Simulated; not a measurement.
Two isomers of C3H9BO: A = `CB(C)CO`, B = `CBCOC`.

Isolated molecules relaxed with PBE0-D4/def2-TZVP; ΔE leaves out vibrations. CCSD(T)/CBS is the MP2 limit (def2-TZVPP, def2-QZVPP) plus CCSD(T) − MP2 in def2-TZVPP, frozen cores. Functionals use def2-TZVPP. B3LYP here is the variant with VWN-RPA as its local correlation; programs differ in this. One conformer a species, not always the lowest.

A:

Z-matrix (Å, degrees):
```
C
B 1 1.568
H 1 1.096 2 111.1
H 1 1.099 2 109.5 3 116.0
H 1 1.091 2 114.7 3 -123.6
C 2 1.565 1 121.4 3 129.4
C 2 1.566 1 120.1 3 -51.5
H 6 1.096 2 110.8 1 51.3
H 6 1.092 2 115.2 1 175.2
H 6 1.098 2 108.7 1 -63.5
O 7 1.417 2 119.1 1 4.5
H 7 1.107 2 107.1 1 -121.6
H 7 1.100 2 108.1 1 127.1
H 11 0.959 7 108.3 2 -27.6
```

B:

Z-matrix (Å, degrees):
```
C
B 1 1.550
H 1 1.091 2 113.9
H 1 1.102 2 105.3 3 -116.3
H 1 1.092 2 114.0 3 128.5
C 2 1.558 1 123.6 3 21.3
H 2 1.203 1 120.9 3 -161.2
O 6 1.405 2 114.4 1 -1.8
H 6 1.108 2 108.4 1 122.5
H 6 1.108 2 107.8 1 -125.6
C 8 1.399 6 112.8 2 -179.6
H 11 1.100 8 111.5 6 60.4
H 11 1.100 8 111.6 6 -60.6
H 11 1.091 8 107.8 6 179.9
```

(1) Which isomer does CCSD(T)/CBS put lower? Give the gap. (Estimate.)

(2) Give E(B) − E(A) in kJ/mol with CCSD(T)/def2-TZVPP, ωB97M-V, HF/def2-TZVPP, MP2/def2-TZVPP, PBE0-D4, B2PLYP, B3LYP. (Estimate.)

Largest T1 diagnostic: 0.010.

## Answers

(1) The calculation gave: A, by 85.9 kJ/mol.

(2) The calculation gave: CCSD(T)/def2-TZVPP 82.8, ωB97M-V 84.3, HF/def2-TZVPP 67.5, MP2/def2-TZVPP 86.9, PBE0-D4 85.8, B2PLYP 79.4, B3LYP 76.4. None reverses the order clearly.

In def2-TZVPP, CCSD(T) changes the Hartree–Fock value by +15.2 kJ/mol (the triples alone add +1.0 kJ/mol) and MP2 changes it by +19.4 kJ/mol.

Wall-clock times of runs on species here (14 atoms): PBE0-D4/def2-TZVPP single point (2 runs), 2.4 to 4.8 s each; wB97M-V/def2-TZVPP single point (2 runs), 9.5 to 20 s each; MP2/def2-QZVPP single point (2 runs), 22 to 49 s each; PBE0-D4/def2-TZVP relaxation (2 runs), 33 s to 1.7 min each; CCSD(T)/def2-TZVPP single point (2 runs), 3.1 to 6.5 min each. They ran on 4 threads of Arm Neoverse N1 or Arm Neoverse V2. The hosts were shared with other jobs. The program was a development build.
